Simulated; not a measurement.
Values are calculated unless marked as measured or tabulated.
Species: U80+. Configuration: [Ne] 3s2 (the NIST ground configuration). Level of theory: non-relativistic Kohn-Sham, PBE, spin-polarised, spherical densities, point nucleus; relativity is left out, which matters for an element this heavy (a radial shooting solver on a logarithmic mesh with Libxc functionals).

Radial electron density D(r) = 4 pi r^2 rho(r):

```
   r/bohr * D(r) (the largest magnitude, 138, reaches the edge; | marks zero)
 0.001802 |      *
 0.002236 |        *
 0.002775 |            *
 0.003444 |                 *
 0.004274 |                      *
 0.005305 |                             *
 0.006584 |                                   *
 0.008171 |                                         *
  0.01014 |                                             *
  0.01259 |                                             *
  0.01562 |                                           *
  0.01939 |                                       *
  0.02406 |                                      *
  0.02986 |                                         *
  0.03706 |                                                *
    0.046 |                                                      *
  0.05755 |                                                  *
  0.07142 |                                    *
  0.08864 |                    *
     0.11 |          *
   0.1365 |       *
   0.1695 |      *
   0.2103 |  *
    0.261 |*
    0.324 *
   0.4021 *
    0.499 *
```

D(r) has 2 maxima, at r = 0.0117, 0.0483 bohr, and minima at 0.0233 bohr, inside which lie 2.07 electrons.

Run time: the run behind this took 0.08 s (wall time) on one thread (processor not recorded).
